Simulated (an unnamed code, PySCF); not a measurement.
Energy difference 2 R1 → P1, each structure at its B3LYP-D3(BJ)/def2-TZVP stationary point, reached from a drawn start (curvature not checked).
R1, I2Zn (SMILES [I][Zn][I]) (charge 0, multiplicity 1):
```xyz
3

Zn     0.00001    -0.00001     0.00019
I      2.43408    -0.00366     0.00831
I     -2.43409     0.00367    -0.00850
```
P1, I4Zn2 (SMILES [I][Zn]1[I][Zn]([I])[I]1) (charge 0, multiplicity 1, Z-matrix in Å and degrees):
```
Zn
I 1 2.4616
I 1 2.6490 2 130.24
Zn 3 2.6498 1 80.25 2 179.63
I 4 2.4616 3 130.04 1 -179.63
I 4 2.6491 5 130.20 3 -179.86
```

P less R. No zero-point or thermal terms; singlets are restricted closed shells; no spin–orbit coupling. The spin states of the d-block species are the ones drawn and need not be the lowest.

Frozen-core correlation throughout. In cc and def2 sets filled d and f shells under p-block atoms count as core.

The values were computed with the unnamed code with Gaussian orbitals; PySCF for the D3/D4 terms. No computed number here is a measurement. Elements past Kr take the def2 small-core potentials, without spin–orbit coupling.

Total energies in hartree:

```json
[
 {"structure": "R1", "PBE/def2-TZVPP": "-2374.638826", "B3LYP-D3(BJ)/def2-TZVPP": "-2375.178994", "CCSD(T)/def2-TZVPP": "-2372.025855"},
 {"structure": "P1", "PBE/def2-TZVPP": "-4749.305085", "B3LYP-D3(BJ)/def2-TZVPP": "-4750.391976", "CCSD(T)/def2-TZVPP": "-4744.082864"}
]
```

Question: Work out the reaction energy at each level in eV (1 hartree = 27.21139 eV), and say how far PBE/def2-TZVPP lies from CCSD(T)/def2-TZVPP.

Answer: 
- PBE/def2-TZVPP: (-4749.305085) − 2 × (-2374.638826) = -0.027433 hartree = -0.746 eV
- B3LYP-D3(BJ)/def2-TZVPP: (-4750.391976) − 2 × (-2375.178994) = -0.033988 hartree = -0.925 eV
- CCSD(T)/def2-TZVPP: (-4744.082864) − 2 × (-2372.025855) = -0.031154 hartree = -0.848 eV
PBE/def2-TZVPP less CCSD(T)/def2-TZVPP: 0.102 eV. CCSD(T)/def2-TZVPP is the level counted from, the highest shown, and no exact or measured value.
